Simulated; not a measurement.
Values are calculated unless marked as measured or tabulated.
The thorium anion Th- inside a hard spherical wall (all orbitals vanish at R), configuration held at [Rn] 6d3 7s2 and not refilled when levels cross. Level of theory: scalar-relativistic Kohn-Sham, PBE, spin-unpolarised, spherical densities, finite nucleus; Fermi nuclear charge, rms radius 5.7848 fm (a radial shooting solver on a logarithmic mesh with Libxc functionals). Eigenvalues in eV, with the zero of energy where the potential of the charges vanishes at infinity; a dash marks a level that is unbound or too diffuse for the functional's potential to be trusted. A positive occupied level is held by the wall or, in an anion where self-interaction has pushed it up, behind a barrier. The pressure on the wall is -dE/dV.

| R (bohr) | E (hartree) | kinetic (hartree) | e(6s) | e(6p) | e(7s) | e(6d) | e(7p, empty) | e(7d, empty) | pressure (GPa) |
|---|---|---|---|---|---|---|---|---|---|
| 12 | -26433.4785 | 30776.930 | -40.047 | -17.640 | 0.266 | 2.031 | 2.675 | 5.061 | 0.0454 |
| 10 | -26433.4673 | 30776.984 | -39.508 | -17.114 | 0.652 | 2.476 | 3.364 | 6.890 | 0.236 |
| 7 | -26433.3548 | 30777.470 | -36.821 | -14.546 | 2.913 | 4.735 | 6.988 | 14.491 | 4.71 |
| 6 | -26433.1973 | 30778.076 | -34.653 | -12.529 | 5.240 | 6.709 | 10.591 | 20.940 | 15.6 |
| 5 | -26432.7865 | 30779.613 | -31.016 | -9.217 | 10.278 | 10.415 | 18.179 | 33.093 | 62.3 |
| 4 | -26431.4782 | 30784.618 | -24.019 | -2.716 | 23.517 | 18.804 | 36.832 | 59.519 | 346 |
| 3 | -26425.8040 | 30805.455 | -7.107 | 15.498 | 68.482 | 44.360 | 93.551 | 131.06 | 3040 |
| 2.5 | -26416.0710 | 30838.460 | 13.116 | 40.192 | 130.61 | 79.179 | 166.71 | 217.15 | 11500 |
| 1.5 | -26286.8571 | 31224.500 | 234.05 | 308.91 | 684.93 | 405.26 | 776.43 | 873.83 | 401000 |

Cost: 9 timed runs behind this took 0.19 to 0.23 s of wall time each (median 0.21 s), on one thread (processor not recorded).
